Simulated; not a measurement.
Values are calculated unless marked as measured or tabulated.
Lu4+, configuration [Xe] 4f13.

Code: a radial shooting solver on a logarithmic mesh with Libxc functionals. Model: scalar-relativistic Kohn-Sham, B86b exchange with PBE correlation, spin-unpolarised, spherical densities, point nucleus.

Energy parts (eV):
part                      energy
total                 -396232.88
kinetic                433041.01
electron-nucleus      -973228.35
Hartree                152110.60
exchange-correlation    -8156.15

Orbitals (lengths in bohr, moments of r in powers of bohr):
| orbital | occ. | eigenvalue (eV) | <1/r> | <r^2> | <r> |
|---|---|---|---|---|---|
| 1s | 2 | -63300.78 | 82.25 | 0.0005119 | 0.01932 |
| 2s | 2 | -10816.06 | 19.19 | 0.007917 | 0.08182 |
| 2p | 6 | -9520.058 | 17.56 | 0.006494 | 0.07292 |
| 3s | 2 | -2489.927 | 7.093 | 0.05166 | 0.2126 |
| 3p | 6 | -2101.089 | 6.589 | 0.05225 | 0.2123 |
| 3d | 10 | -1634.606 | 6.236 | 0.04344 | 0.1925 |
| 4s | 2 | -535.2315 | 3.004 | 0.2573 | 0.4774 |
| 4p | 6 | -407.5086 | 2.739 | 0.2925 | 0.5070 |
| 4d | 10 | -240.9563 | 2.427 | 0.3454 | 0.5456 |
| 4f | 13 | -57.5801 | 1.885 | 0.5948 | 0.6827 |
| 5s | 2 | -105.7083 | 1.163 | 1.465 | 1.143 |
| 5p | 6 | -74.6796 | 0.9861 | 1.974 | 1.323 |
| 5d | 0 | -38.6410 | 0.6983 | 3.794 | 1.821 |
| 6s | 0 | -34.7209 | 0.4906 | 7.636 | 2.621 |
| 6p | 0 | -27.0107 | 0.4191 | 10.50 | 3.070 |

The highest occupied level is 4f at -57.580 eV. The density falls to 0.001 e/bohr^3 at r = 2.90 bohr. Summed over all electrons, <r^2> = 29.14 bohr^2, which gives a Langevin (diamagnetic) susceptibility term of -23.1 x 10^-6 cm^3/mol. For comparison, the ionisation energy in NIST's Atomic Spectra Database is 66.8 eV (semi-empirical). In exact Kohn-Sham theory the highest level is minus the ionisation energy, but local and semilocal functionals leave it too shallow, through self-interaction and a potential that decays too fast; potentials with the right tail come closer.

Beside tabulated values, note that spin-unpolarised runs miss the spin-polarisation part of the exchange energy of open shells.

Timing: the calculation behind this took 0.16 s of wall time on one thread (processor not recorded).
